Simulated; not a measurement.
Reaction (redistribution): `NB(F)[SiH3]` + `C[O][SbH][F]` → `NB(F)F` + `C[O][SbH][SiH3]`

Isolated molecules relaxed with PBE0-D4/def2-TZVP; ΔE leaves out vibrations. CBS: MP2 limit from def2 TZ/QZ plus the TZ coupled-cluster correction, frozen cores. DFT in def2-TZVPP. Elements past krypton have def2 core potentials. For Sb outer-core shells are correlated without core-valence functions, which leaves a few kJ/mol of doubt a bond. One conformer a species, not always the lowest.

```csv
level,ΔE (kJ/mol)
LDA (SPW92),-119.4
B2PLYP,-115.6
r2SCAN,-115.5
SCS-MP2/def2-QZVPP,-115.9
```

What does CCSD(T)/CBS give? (Best estimate.)

Computed: -116.1 kJ/mol. The listed levels differ from it by -3.3, 0.5, 0.6, 0.2 kJ/mol.

Largest T1 diagnostic among the species: 0.015.

From PBE to PBE0 (25 % exact exchange), in def2-TZVPP and without D4, ΔE moves by −13.9 kJ/mol. In def2-TZVPP, CCSD(T) changes the Hartree–Fock value by +9.2 kJ/mol (the triples alone add +2.6 kJ/mol) and MP2 changes it by +4.3 kJ/mol.

CCSD(T)/CBS has its own doubt, a few kJ/mol and more with outer-core shells, so smaller differences from it don't rank the levels.

Wall-clock times of runs on species here (6 to 11 atoms): PBE0-D4/def2-TZVPP single point (4 runs), 1.7 to 3.5 s each; PBE0-D4/def2-TZVP vibrational analysis (4 runs), 53 s to 2.7 min each. They ran on 2 to 4 threads of Arm Neoverse V1 or Arm Neoverse V2 (where recorded). Some hosts were shared, so the times are rough. The program was a development build.
